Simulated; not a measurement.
An input meant for the cluster Ta3B3 (charge 0, singlet; atoms displaced at random, 0.03 Å in each coordinate).

```yaml
crystal:
  periodic: [false, false, false]
  atoms:
    - {symbol: Ta, position_ang: [-2.603121, -0.744210, -0.112973]}
    - {symbol: Ta, position_ang: [1.510337, -0.379210, -0.521335]}
    - {symbol: Ta, position_ang: [-0.707424, -1.535782, -0.879083]}
    - {symbol: B, position_ang: [1.975616, 1.381091, 0.405983]}
    - {symbol: B, position_ang: [-0.599928, 0.161656, 0.279657]}
    - {symbol: B, position_ang: [0.467639, 1.258111, 0.733624]}
basis:
  gaussian: {orbitals: def2-TZVPD}
magnetization: {spin_polarized: true, initial_magnetization: 1}
hamiltonian: {xc: {name: B3LYP5}}
scf: {lower_state_search: light}
output: {forces: true}
```

```sh
$ dft run in.yaml --threads 4 --pin off --events-out ev --progress --plain --max-ram 8704MiB
```

Shortened log:

```
Error: a molecule whose nuclei and cores have a total charge of 54 cannot have a net charge of 0 together with 1 unpaired electrons
```

In this input the number of unpaired electrons doesn't fit the electron count. The program refused the input.

The run behind this (6 atoms in its input) lasted 0.05 s of wall time on 4 threads of Arm Neoverse V2. The host was shared, so the time is rough. The program was a development build.
